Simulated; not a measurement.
Gas-phase electronic energies from the program, PBE0-D4/def2-TZVP geometries. CBS: MP2 limit from def2 TZ/QZ plus the TZ coupled-cluster correction, frozen cores. This one scheme is used for every species. DFT in def2-TZVPP. Each species was taken in one conformer, which may not be the lowest.

`CCCCCl` + `[OH][AlH2]` → `[AlH2][O]CCCl` + `CC`  (substitution at a C–C bond)

CCSD(T)/CBS gives +12.5 kcal/mol.

Question: Another level gave +11.5 kcal/mol. Which?
A. MP2/def2-TZVPP
B. BLYP/def2-TZVPP
C. PBE/def2-TZVPP
D. CCSD/def2-TZVPP

Answer: D. CCSD/def2-TZVPP 11.5, PBE 10.3, BLYP 8.3, MP2/def2-TZVPP 13.4 kcal/mol.

Largest T1 diagnostic among the species: 0.012.

At CCSD(T), def2-SVP lies −3.2 kcal/mol from the extrapolated value and def2-TZVPP −0.7 kcal/mol. From BLYP to BHLYP (50 % exact exchange), in def2-TZVPP and without D4, ΔE moves by +1.1 kcal/mol. In def2-TZVPP, CCSD(T) changes the Hartree–Fock value by +3.8 kcal/mol (the triples alone add +0.3 kcal/mol) and MP2 changes it by +5.4 kcal/mol.

CCSD(T)/CBS has its own doubt, a few kJ/mol and more with outer-core shells, so smaller differences from it don't rank the levels.

Wall-clock times of runs on species here (5 to 14 atoms): PBE0-D4/def2-TZVPP single point (4 runs), 0.65 to 4.4 s each; CCSD(T)/def2-TZVPP single point (4 runs), 2.9 s to 3.2 min each. They ran on 2 to 4 threads of Arm Neoverse V1 or Intel Xeon 6975P-C (where recorded). Some hosts were shared, so the times are rough. The program was a development build.
